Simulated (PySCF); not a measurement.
## Unknowns

Calculated, not measured (PySCF 2.14.0 with density-fitted response routines): NMR shieldings at PBE0/pcSseg-1/GIAO, GFN2-xTB geometry. Gas phase, single conformer, non-relativistic, averaged over atoms made equivalent by symmetry, fast rotation or ring inversion.

References, each an isolated molecule treated in the same way: 1H (σ = 31.72 ppm) and 13C (σ = 186.93 ppm) against TMS. Where no couplings were computed, multiplicities follow the n + 1 count of equivalent neighbours, and m marks all less simple cases (inequivalent or close neighbours, rings, F or P nearby). Shifts are as computed. Against solution values, carbons near 30 ppm lie about +3 ppm off and those near 130 ppm about +5 ppm. Of 1211 compounds with measured shifts, 218 miss one by over three times the rms of a fit or turn the order of signals round; such compounds aren't used in these exercises.

Question: C8H12O. 1H NMR (500 MHz, computed): δ 5.94 (d, 1H), 4.31 (br s, 1H), 3.74 (br s, 1H), 3.67 (s, 3H), 3.15 (m, 1H), 2.77 (m, 1H), 2.13 (m, 1H), 1.91 (s, 3H). 13C{1H} NMR (computed): δ 177.5 (C), 157.8 (C), 138.9 (CH), 79.2 (CH2), 55.9 (CH3), 45.5 (CH2), 45.0 (CH), 19.9 (CH3). What is it?

Answer: SMILES C=C(OC)[C@@H]1C=C(C)C1. The formula gives 3 degrees of unsaturation (1 ring in the answer). 8 carbon signals for 8 carbons: no two carbons are equivalent. Carbon types of the structure: 2 × C, 2 × CH, 2 × CH2, 2 × CH3, which accounts for all hydrogens. δC 177.5: alkene carbon bearing oxygen; an sp2 carbon further deshielded by the attached heteroatom. δC 157.8: fully substituted alkene carbon; the olefinic region. δC 138.9: alkene CH; an sp2 carbon of a C=C bond. δC 79.2: β carbon of an enol-ether or enamine type C=C; the O or N lone pair pushes π density onto this β carbon and shields it.

The shifts were computed for this structure.

Question: C7H14N2Si. 1H NMR (300 MHz, computed): δ 6.11 (s, 1H), 5.41 (sept, 1H), 2.45 (s, 3H), 2.38 (s, 3H), 0.47 (d, 6H). 13C{1H} NMR (computed): δ 155.4 (C), 150.6 (C), 113.1 (CH), 16.2 (CH3), 13.7 (CH3), -1.4 (CH3). Give a structure.

Answer: `Cc1cc(C)n([SiH](C)C)n1`. Rings plus π bonds: 3 (1 ring in the answer). 6 carbon signals for 7 carbons: some carbons are equivalent by symmetry or fast rotation. Carbon types of the structure: 2 × C, 1 × CH, 4 × CH3, leaving 1 H on heteroatoms. δC 155.4, 150.6: substituted aromatic carbon next to a ring nitrogen. δC 113.1: aromatic CH. δC 16.2, 13.7: methyl carbon on an aromatic ring; a saturated carbon with 1 carbon neighbour and no heteroatom attached. δH 0.47: hydrogen on a methyl carbon bonded to Si; an electropositive neighbour shields it, as in TMS itself.

This is the structure that produced the data.

Run times: of two timed runs behind this (PBE0/pcSseg-1 NMR shielding; inputs of 21 to 24 atoms), the shorter took 46 s of wall time and the longer 3 min, on one thread of Arm Neoverse V1 (where recorded). Some hosts were shared, so the times are rough.
